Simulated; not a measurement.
**Which method gave which barrier?**

Saddle point of CH6BCl2N, closed shell (CH₄BCl₂N ([CH3][NH][B]([Cl])[Cl]) + H₂ → BHCl₂ ([Cl][BH][Cl]) + CH₅N ([CH3][NH2]) (still joined by a long B–N bond); bonds formed: B1–H7, N2–H6; bonds broken: H6–H7; bonds weakened to dative contacts: B1–N2), PBE0-D4/def2-TZVP structure:

B1  (0.136, 0.892, 0.800)
N2  (0.400, -0.442, 0.094)
C3  (-0.207, -0.773, -1.181)
Cl4  (-0.674, 2.192, -0.141)
Cl5  (1.488, 1.368, 1.887)
H6  (-0.486, -0.314, 1.186)
H7  (-0.861, 0.447, 1.682)
H8  (1.344, -0.780, 0.215)
H9  (-0.085, -1.838, -1.386)
H10  (-1.276, -0.556, -1.148)
H11  (0.221, -0.197, -2.007)
(Å)

Basis: def2-TZVPP, with def2-QZVPP for the basis limit; cores frozen in the correlated methods. B3LYP uses VWN-RPA correlation. Extrapolation: Hartree–Fock as exp(−7.88 √X), correlation as X^−2.97. Four methods, as single points on the PBE0-D4 structures, gave these electronic barriers from the start structure: 127.4, 193.3, 203.4, 245.4 kJ/mol.

Task: The methods were, in alphabetical order, B3LYP-D4, BHLYP-D4, HF, SPW92. Which gave which? (Judge from chemistry; the calculation decides.)

Result: Computed: SPW92 127.4; B3LYP-D4 193.3; BHLYP-D4 203.4; HF 245.4 kJ/mol. For comparison, CCSD(T) at an estimated basis limit (MP2 extrapolated from triple and quadruple zeta, plus CCSD(T) − MP2 in triple zeta) gives 190.5 kJ/mol.

T1 diagnostic: at most 0.011.

Labels in which every atom is bracketed show which atoms are joined, not bond orders.

For scale, one of the runs: CCSD(T)/def2-TZVPP, 261 basis functions, launched by `dft run in.yaml --threads 8 --pin off --events-out ev --progress --plain --max-ram 19148MiB`. Time: 93 s of wall clock on 8 CPU threads of an Arm Neoverse V1; the host was shared. Peak host memory: 6.2 GiB.
